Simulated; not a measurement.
Computed with an electronic-structure code on PBE0-D4/def2-TZVP structures; ΔE is electronic, products minus reactants. CCSD(T)/CBS adds triple-zeta CCSD(T) − MP2 to the extrapolated MP2 energy (def2 sets, frozen cores). Functionals use def2-TZVPP. def2 core potentials past Kr. For Te outer-core shells are correlated without core-valence functions, which leaves a few kJ/mol of doubt a bond. Each species was taken in one conformer, which may not be the lowest.

`C[SiH2][Te]B(O)O` + `F[SiH2][SiH3]` → `OB(O)[SiH2]F` + `C[SiH2][Te][SiH3]`  (redistribution)

```tsv
level	ΔE (kcal/mol)
PBE0-D4	-0.6
ωB97M-V	-0.9
PBE0	-0.4
MP2/def2-TZVPP	-0.2
```

Q: What does CCSD(T)/CBS give? (An estimate is asked.)

A: Computed: -0.5 kcal/mol. The listed levels differ from it by -0.1, -0.4, 0.1, 0.3 kcal/mol.

Largest T1 diagnostic among the species: 0.013.

CCSD(T)/CBS has its own doubt, a few kJ/mol and more with outer-core shells, so smaller differences from it don't rank the levels.

Wall times of runs on species here: PBE0-D4/def2-TZVP vibrational analysis (3 runs), 40 s to 3.1 min each. They ran on 2 to 4 threads of Intel Xeon Platinum 8259CL (where recorded). Some shared hosts; development build.
